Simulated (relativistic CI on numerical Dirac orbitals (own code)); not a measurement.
## Og2+: sensitivity of the levels to the model

Base calculation: Dirac-Coulomb-Breit CI, KLI orbitals optimised for each configuration, QED by a radiative potential, valence Slater integrals scaled by 0.85, P86 correlation energy added to each configuration.

Configurations in the expansion (outside the closed core [Rn] 5f14 6d10): 7s2 7p4, 7s2 7p3 7d, 7s2 7p3 8s, 7s 7p5, 7s2 7p3 7f, 7s2 7p3 8p, 7s2 7p3 6f, 7s2 7p3 9s, 7s2 7p3 8d, 7s2 7p3 9p, 7p6, 7s2 7p3 5g, 7s 7p4 7d, 7s2 7p2 7d2, 7s2 7p 7d3, 7s2 7p 7d2 8s, 7s2 7p 7d2 7f, 7s2 7p 7d2 8p, 7s2 7p 6f 7d2. Double excitations out of closed p, d and f shells are left out; levels of such configurations are missing from the list, as are those of other unlisted configurations, and high levels can miss mixing partners. These lack a partner that the ground configuration has and come out too high: 7s2 7p3 9s, 7s2 7p3 8d, 7s2 7p3 9p, 7s2 7p3 5g, 7s 7p4 7d.

Variants: (1) Slater integrals left unscaled; (2) valence Slater integrals scaled by 0.75; (3) configuration mixing switched off; (4) Breit term removed. Shifts of the energy above 7s2 7p4 3P_2, in cm⁻¹, for the lowest level and the first level of each name with at least 55 % of one term (blank where a level changes its place among those of its configuration and J or its character, or is not in the variant):

| Level | Base | Δ(1) | Δ(2) | Δ(3) | Δ(4) |
| --- | --- | --- | --- | --- | --- |
| 7s2 7p4 3P_2 | 0.0 | 0.0 | 0.0 | 0.0 | 0.0 |
| 7s2 7p4 1S_0 | 10581.4 | +1783.4 | -1210.2 | +490.6 | +38.1 |
| 7s2 7p4 3P_1 | 91226.5 | -878.5 | +555.4 | +1647.9 | +1291.3 |
| 7s2 7p3 7d 3P°_0 | 93397.7 | +1070.3 | -674.1 | -2284.0 | -153.7 |
| 7s2 7p4 1D_2 | 95151.1 | -337.8 | +158.4 | +2810.9 | +1073.1 |
| 7s2 7p3 8p 3P_0 | 119468.7 | +1998.5 | -1294.5 | -1544.8 | -169.7 |
| 7s2 7p3 8d 3P°_0 | 143145.3 | +1354.5 | -842.0 | -2712.0 | -148.6 |
| 7s2 7p3 9p 3P_0 | 153812.8 | +1594.8 | -1006.8 | -2919.9 | -193.3 |
| 7s2 7p3 5g 3F°_2 | 164040.1 | +1383.8 | -859.3 | -2701.2 | -132.9 |

For a near-neutral ion this model can misplace configurations by up to about 10,000 cm⁻¹ (more where the count of f electrons changes) and terms by 10 to 25 % of their spread. Rates follow the energies as ν³ (E1, M1) or ν⁵ (E2), so they and the lifetimes can be off by large factors. The fine structure of a lone outer electron comes out too small, for d and f at times inverted, and misplaced configurations move strength between like terms.

Ionisation energy from the two ground configurations alone: base 24.85 eV; Slater integrals left unscaled 24.89 eV; valence Slater integrals scaled by 0.75 24.82 eV; Breit term removed 24.84 eV.

LS names give the leading component of a level, which can be under half, so a name can repeat, a term be missing and a line seem to break the LS rules.

Time and hardware: 5 timed runs behind this took 6.1 to 6.7 s of wall time each (median 6.6 s), on one thread of Intel Xeon Platinum 8259CL (Skylake/Cascade Lake). The hosts were shared with other jobs, which can slow a run.
